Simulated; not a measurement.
The numbers below are computed, except where a source is named.
Q: These are the eigenvalues of the occupied orbitals of an atom or ion with whole-number occupations (eV). Level of theory: non-relativistic Kohn-Sham, TPSS, spin-polarised, spherical densities, point nucleus; meta-GGA in the generalised Kohn-Sham scheme (a radial shooting solver on a logarithmic mesh with Libxc functionals).

orbital  eigenvalue
1s down   -99830.44
1s up     -99830.42
2s up     -18574.59
2s down   -18574.28
2p up     -18010.56
2p down   -18010.36
3s up     -5819.874
3s down   -5810.194
3p up     -5549.133
3p down   -5540.349
3d up     -5047.051
3d down   -5040.648
4s up     -2470.323
4s down   -2460.949
4p up     -2345.251
4p down   -2335.552
4d up     -2117.099
4d down   -2106.442
4f up     -1818.265

Which element is it, and in what charge state? The configuration may be excited. Open shells, if any, are filled with parallel spins first.

A: Z = 91, protactinium, charge +40: Pa40+ in [Kr] 4d10 4f5. The list shows which subshells hold electrons but not how many an open one holds; the 1s level, -3668.7 hartree, gives Z - s = 85.7 by -(Z - s)^2/2, which with screening narrows Z to a few neighbours, and the depths of the outer levels then fix element, charge and occupations together.

Time and hardware: the calculation behind this needed 0.21 s of wall time on one thread (processor not recorded).
